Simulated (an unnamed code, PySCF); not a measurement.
CBrF₃, charge -1, doublet, at the geometry of the source list (a state made from the parent by changing its charge; the spin is typed, not shown lowest) (in this run its highest filled SCF level lies above zero, so its values depend strongly on the basis, on diffuse functions most of all). Base run: HF/STO-3G (PySCF).

Input for PySCF:
```python
from pyscf import gto, scf

mol = gto.Mole()
mol.atom = '''
    F    -0.58660000   -0.60490000   -1.07020000
    C    -0.11260000    0.00460000   -0.00080000
    F    -0.60050000   -0.58490000    1.07350000
    F    -0.51680000    1.26010000   -0.01510000
    Br    1.81660000   -0.07500000    0.01250000
'''
mol.basis = 'sto-3g'
mol.charge = -1
mol.spin = 1
mol.verbose = 4
mol.build()

mf = scf.UHF(mol)
mf.kernel()
```

The same geometry, method and basis name were run in the unnamed code and PySCF, at each program's defaults and at the settings that a row names. The base is PySCF at its defaults. Differences at the defaults can come from grids, fitting, cores and function types together.

| code and settings | ΔE vs base (mEh) | basis functions | E (Eh) | SCF cycles |
|---|---|---|---|---|
| PySCF, defaults (exact integrals, spherical functions) | 0.000 | 38 | -2875.90869 | 10 |
| unnamed code, defaults (factorised integrals, spherical functions) | 0.014 | 38 | -2875.90868 | - |
| PySCF, density fitting with def2-universal-jkfit | -0.258 | 38 | -2875.90895 | 10 |
| unnamed code, high accuracy | 0.000 | 38 | -2875.90869 | - |

Open shells are given as the SCF converged; they aren't shown to be the lowest states, and a large step between rows can be another state.
